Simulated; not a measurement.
Values are calculated unless marked as measured or tabulated.
All-electron atom: Sc in [Ar] 3d1 4s2 (the NIST ground configuration).

Level of theory: scalar-relativistic Kohn-Sham, PBE, spin-unpolarised, spherical densities, finite nucleus; Fermi nuclear charge, rms radius 3.5459 fm (a radial shooting solver on a logarithmic mesh with Libxc functionals).

Energy parts (hartree):
| part | energy |
|---|---|
| total | -764.05496 |
| kinetic | 769.85613 |
| electron-nucleus | -1814.99741 |
| Hartree | 319.95902 |
| exchange-correlation | -38.87269 |

Orbitals (lengths in bohr, moments of r in powers of bohr; r(max) is where P^2 peaks; r(90%) holds 90 % of the orbital's charge):
orbital,occ.,eigenvalue (hartree),<1/r>,r(max),r(90%)
1s,2,-161.5961,20.77,0.04780,0.130
2s,2,-17.43122,4.296,0.2836,0.534
2p,6,-14.26829,4.199,0.2323,0.507
3s,2,-2.02264,1.304,0.9267,1.61
3p,6,-1.23568,1.173,0.9683,1.80
4s,2,-0.15373,0.3478,3.119,5.59
3d,1,-0.11883,0.7600,1.098,3.39

The highest occupied level is 3d at -3.233 eV. The electron density at the nucleus is 7299 e/bohr^3 (large components only). The density falls to 0.001 e/bohr^3 at r = 4.97 bohr. Summed over all electrons, <r^2> = 50.00 bohr^2, which gives a Langevin (diamagnetic) susceptibility term of -39.6 x 10^-6 cm^3/mol.

Cost: the run behind this needed 0.06 s on one thread (processor not recorded).
